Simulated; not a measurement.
Ag(PMe2H)H (C2H8AgP). The state is a triplet with charge 0. Geometry PBE0-D4/def2-SVP, that of the neutral singlet; atoms count from 1.

```xyz
12

Ag    1.282   -0.717   -2.142
P    -0.013   -0.510   -0.106
C     0.877    0.141    1.359
C    -1.519    0.530   -0.209
H    -0.555   -1.711    0.426
H     1.729   -0.516    1.585
H     0.226    0.212    2.242
H     1.275    1.138    1.118
H    -1.229    1.544   -0.519
H    -2.189    0.120   -0.978
H    -2.053    0.582    0.752
H     2.170   -0.813   -3.527
```

In the def2 sets Ag takes a core potential; there is no spin–orbit coupling. At PBE0-D4/def2-TZVP a singlet of charge 0 lies 4.16 eV below the triplet at the same geometry.

Problem. Estimate the Mulliken populations from the PBE0/def2-TZVP orbitals of the program.

Solution. 
```tsv
atom	charge (e)	spin (α − β)	d electrons
Ag1	-0.23	1.28	9.66
P2	0.00	0.21	–
C3	-0.37	-0.05	–
C4	-0.38	-0.05	–
H5	0.05	0.04	–
H6	0.15	0.00	–
H7	0.13	0.01	–
H8	0.14	0.02	–
H9	0.14	0.02	–
H10	0.15	0.00	–
H11	0.13	0.01	–
H12	0.08	0.50	–
```
Mulliken values depend strongly on the basis.

Problem. Where does the spin sit?

Solution. Summed by element: Ag 1.28, P 0.21, C -0.10, H 0.62, of 2 unpaired in all. Largest on single atoms: Ag1 1.28, H12 0.50, P2 0.21.

Problem. And the Mayer bond orders between heavy atoms (over 0.3)?

Solution. Ag1–P2 1.07 (2.42 Å); P2–C3 0.95 (1.83 Å); P2–C4 0.96 (1.83 Å).
